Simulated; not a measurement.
Coupled-cluster diagnostics for SiEt2H2 (C4H12Si).

Geometry of the singlet (r2SCAN-D4/def2-SVP):

Cartesian coordinates in Å:
```
C -1.3252 0.9889 0.2290
C -1.4015 2.2953 1.0243
C 0.3806 -1.4384 -0.7563
C 1.7400 -2.1406 -0.8203
Si 0.3875 0.1924 0.1972
H -2.0374 0.2485 0.6382
H -1.6416 1.1568 -0.8172
H -2.4164 2.7252 1.0096
H -1.1257 2.1419 2.0805
H -0.7169 3.0579 0.6178
H 0.0043 -1.2358 -1.7762
H -0.3719 -2.1010 -0.2895
H 1.6862 -3.0870 -1.3828
H 2.4986 -1.5098 -1.3120
H 2.1198 -2.3791 0.1868
H 0.8515 -0.0530 1.6032
H 1.3682 1.1378 -0.4323
```

Correlated methods freeze 9 core orbitals. Another isomer (singlet) lies 1.12 eV lower at PBE0-D4/def2-TZVP; other spin states weren't run for this one.

Estimate the CCSD(T) correlation energy, the shares of MP2 and (T), T1 and the reference's ⟨S²⟩ for: charge 0, singlet, own geometry in def2-SVP; and the rough time on 4 threads of Arm Neoverse V2 on a shared host.


```tsv
state	basis	correlation (eV)	MP2 share (%)	(T) share (%)	T1	⟨S²⟩ (pure)	wall time
charge 0, singlet, own geometry	def2-SVP	-21.444	87.2	2.8	0.008	0.00 (0.00)	13 s
```
Customary marks for T1 are 0.02 (closed shells), 0.045 (open shells) and about 0.05 (3d metals). T1 stays under 0.02 throughout.
